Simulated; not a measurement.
Reactions of `C[O][Al]([CH3])[SiH3]`.

Computed with an electronic-structure code on PBE0-D4/def2-TZVP structures; ΔE is electronic, products minus reactants. CCSD(T)/CBS adds triple-zeta CCSD(T) − MP2 to the extrapolated MP2 energy (def2 sets, frozen cores). This one scheme is used for every species. DFT in def2-TZVPP. One conformer a species, not always the lowest.

```tsv
reaction	CCSD/CBS(def2) (kJ/mol)	PBE-D4 (kJ/mol)
`C[O][Al]([CH3])[SiH3]` + `CN[SiH3]` → `C[NH][Al]([CH3])[SiH3]` + `CO[SiH3]`	-1	1
`C[O][Al]([CH3])[SiH3]` → `C[SiH2][Al]([CH3])[OH]`	-93	-89
`C[O][Al]([CH3])[SiH3]` + H₂O → `C[O][Al]([CH3])[OH]` + SiH₄	-135	-112
`C[O][Al]([CH3])[SiH3]` + `N[SiH](N)N` → `C[O][Al]([CH3])[NH2]` + `N[SiH](N)[SiH3]`	-5	-5
`C[O][Al]([CH3])[SiH3]` + H₂O → `C[O][Al]([OH])[SiH3]` + CH₄	-145	-136
`C[O][Al]([CH3])[SiH3]` + `FCS` → `[SiH3]CS` + `C[O][Al]([CH3])[F]`	-271	-232
`C[O][Al]([CH3])[SiH3]` → `[CH3][AlH][SiH3]` + `C=O`	252	246
`C[O][Al]([CH3])[SiH3]` → `CO[CH2][AlH][SiH3]`	252	235
`C[O][Al]([CH3])[SiH3]` + `OB(O)Cl` → `C[O][Al]([CH3])[OH]` + `OB([SiH3])Cl`	6	17
`C[O][Al]([CH3])[SiH3]` + HCl → `[CH3][Al]([SiH3])[Cl]` + CH₃OH	-34	-32
```

Question: Give the CCSD(T)/CBS values in the same order. (An estimate is asked.)

Answer: the program gave: -1, -94, -132, -5, -143, -268, 252, 250, 6, -33 kJ/mol.

Largest T1 diagnostic: 0.015, for `C=O`.

Wall times of runs on species here (2 to 15 atoms): PBE-D4/def2-TZVPP single point (24 runs), 0.25 to 8.5 s each; PBE0-D4/def2-TZVP vibrational analysis (22 runs), 0.8 s to 4.7 min each. They ran on 2 to 4 threads of various Arm Neoverse and Intel Xeon processors (where recorded). Some hosts were shared with other jobs. The program was a development build.
